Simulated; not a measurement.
Problem. The astatine anion At-, [Rn], held by a Watson sphere: a shell of charge +1 at radius R that stands for the Madelung well of a crystal (potential energy -1/R inside, -1/r outside, in hartree with lengths in bohr). All-electron calculation, scalar-relativistic Kohn-Sham, r2SCAN, spin-unpolarised, spherical densities, finite nucleus; meta-GGA in the generalised Kohn-Sham scheme; Fermi nuclear charge, rms radius of each element as measured or else 0.836 A^(1/3) + 0.57 fm. Program: a radial shooting solver on a logarithmic mesh with Libxc functionals.

R (bohr)  e(5d) (eV)  e(6s) (eV)  e(6p) (eV)  <r> 6p (bohr)  sum of <r^2> (bohr^2)  X-ray form factor at sin(theta)/lambda = 0.1 1/angstrom
2.81         -39.955     -19.993      -7.377          2.641                  84.95                                                   80.731
4.16         -38.797     -18.502      -6.100          2.766                  90.26                                                   80.548
4.37         -38.630     -18.310      -5.909          2.778                  90.82                                                   80.533
4.5          -38.528     -18.195      -5.793          2.784                  91.14                                                   80.524
5.16         -38.033     -17.657      -5.248          2.810                  92.42                                                   80.494
5.51         -37.789     -17.401      -4.986          2.819                  92.92                                                   80.484
5.61         -37.722     -17.331      -4.915          2.821                  93.04                                                   80.481

Estimate the row for R = 5.65 bohr.

Solution. e(5d) (eV) -37.696; e(6s) (eV) -17.303; e(6p) (eV) -4.887; <r> 6p (bohr) 2.822; sum of <r^2> (bohr^2) 93.09; X-ray form factor at sin(theta)/lambda = 0.1 1/angstrom 80.480.

Run times: 8 timed runs behind this needed 0.17 to 0.18 s of wall time each (median 0.18 s), on one thread (processor not recorded).
